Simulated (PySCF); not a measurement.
C₇H₈FS (doublet state).
Cartesian coordinates in Å at the GFN2-xTB level; atoms count from 1:
```
atom  x, y, z in Å
C1     2.1461    0.5627    0.6666
C2     1.4824   -0.6733    0.3226
C3     0.6013   -1.3057   -0.3753
C4    -0.3621   -0.6570   -1.3674
C5    -1.6454   -0.2160   -0.6518
C6    -1.3566    0.8765    0.3369
F7    -1.1923    2.1115   -0.2354
C8    -1.1530    0.6989    1.6127
S9    -0.9924    0.3611    3.1314
H10    1.5993    1.4305    0.2770
H11    3.1581    0.5787    0.2617
H12    2.2025    0.6687    1.7510
H13    0.4538   -2.3725   -0.2516
H14   -0.6076   -1.3797   -2.1454
H15    0.1123    0.2113   -1.8266
H16   -2.0991   -1.0608   -0.1322
H17   -2.3542    0.1772   -1.3841
```

The hyperfine couplings belong to this conformer and change with its torsions.

The species is `C(=C(F)CC/C=[C]\C)=S` [radical].

Method used: UKS B3LYP, pcH-1 on C F H S, non-relativistic, mean-field spin-orbit, GIAO (PySCF 2.14.0). The structure is a single GFN2-xTB conformer in the gas phase; no vibrational or solvent corrections. Couplings are sensitive to structure, and on GFN2-xTB geometries they can be far from those on DFT ones. The SCF solution wasn't tested for stability.

Problem. Give the isotropic g value and a_iso(13C) at C2.

Solution. g_iso = 2.00213 and a = +220.50 MHz, or +7.869 mT (Mulliken spin population +0.99). 13C makes up about 1.07 % of the natural element, so this concerns labelled samples or satellites.

Problem. For one electron spin and this one nucleus (I = 1/2, g_N = 1.4048), compare first-order, second-order and exact resonance fields at 33.899 GHz.

Solution. First order: B = B0 − a·mI with B0 = 1209.716 mT. Second order subtracts a²[I(I+1) − mI²]/(2B0). The exact fields come from the Breit–Rabi levels of H = g μB B Sz − g_N μN B Iz + a S·I.

| mI | first order (mT) | second order (mT) | exact (mT) | exact − first order |
| --- | --- | --- | --- | --- |
| −1/2 | 1213.651 | 1213.638 | 1213.638 | -0.013 |
| +1/2 | 1205.782 | 1205.769 | 1205.769 | -0.013 |

Problem. Give the zero-field levels of this pair of spins.

Solution. F = I ± 1/2 = 1 and 0, at a·I/2 = +55.1 MHz and −a(I+1)/2 = -165.4 MHz, that is |a|(I + 1/2) = 220.5 MHz apart; F = 0 lies lower.

Other couplings of abundant isotopes, left aside here: 1 × 1H 123 MHz, 3 × 1H 73 MHz, 1 × 19F 4 MHz, 2 × 1H 4 MHz, 2 × 1H 2 MHz.

Nuclei that the bonding pattern makes equivalent are averaged, as if the motion that swaps them (rotation, inversion, ring flip) were fast. The three 1H nuclei of mean +73.0 MHz run from 14.9 to 146.7 MHz in the frozen geometry. The 1H value of -4.0 MHz is a mean of couplings from -8.0 to 0.0 MHz in this one geometry, not an average over conformers.

Cost: the PySCF run behind this (17 atoms in its input) needed 2.8 min (wall time) on one thread of Arm Neoverse V2, with a peak memory of 1.1 GiB. The host was shared with other jobs, which can slow a run.
